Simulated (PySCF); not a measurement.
A species of formula C6H12O has this rotational fingerprint, computed with wB97X-D/def2-SVPD in PySCF (dipole) on a GFN2-xTB geometry, gas phase:

| Item | Value |
| --- | --- |
| Rotational constants | A = 4331, B = 2241, C = 1632 MHz |
| Dipole components | \|μa\| = 1.61 D, \|μb\| = 0.00 D, \|μc\| = 0.98 D |
| Inertial defect | -32.46 u·Å² |
| κ | -0.55 |

Question: Which candidate fits, each taken in the one conformer that was computed?
A. `[CH3:1]/[CH:2]=[C:3](/[CH3:4])[CH2:5][O:6][CH3:7]` with C2–C3–C5–O6 -113°, C3–C5–O6–C7 69°
B. `[CH2:1]1[CH2:2][CH2:3][CH2:4][O:5][CH2:6][CH2:7]1` with C7–C1–C2–C3 -73°, C1–C2–C3–C4 54°, C2–C3–C4–O5 -73°, C3–C4–O5–C6 95° (oxepane)
C. `[OH:1][CH:2]1[CH2:3][CH2:4][CH2:5][CH2:6][CH2:7]1` with H–O1–C2–C3 -62°, O1–C2–C3–C4 -178°, C2–C3–C4–C5 -58°, C3–C4–C5–C6 57°, C4–C5–C6–C7 -57° (cyclohexanol)
D. `[CH3:1][O:2]/[CH:3]=[CH:4]\[CH:5]([CH3:6])[CH3:7]` with C1–O2–C3–C4 -173°, C3–C4–C5–C6 115°

Answer: C. It is OC1CCCCC1, an asymmetric top, point group Cs. The candidates at the same level (rigid rotor, commonest isotopes):

```
      SMILES  A (MHz)  B (MHz)  C (MHz)  μa (D)  μb (D)  μc (D)  Δ (u·Å²)  point group                        rotor
   C1CCCOCC1     3381     3026     1835    0.58    0.86    0.97    -41.04           C1               asymmetric top
   OC1CCCCC1     4331     2241     1632    1.61    0.00    0.98    -32.46           Cs               asymmetric top
C/C=C(/C)COC     3114     2048     1484    1.24    0.70    0.31    -68.60           C1               asymmetric top
CO/C=C\C(C)C     5488     1239     1183    1.34    0.08    0.46    -72.68           C1  near-prolate asymmetric top
```

`C1CCCOCC1` has B 35 % too high; `C/C=C(/C)COC` has A 28 % too low; `CO/C=C\C(C)C` has B 45 % too low. In the right answer the mirror of this Cs structure is the ac plane, so μb vanishes by symmetry. No structure here is proved a minimum.

Timing: 4 timed runs behind this (TDDFT wB97X-D/def2-SVPD; inputs of 19 atoms) took 38 to 60 s of wall time each, on one thread (processor not recorded).
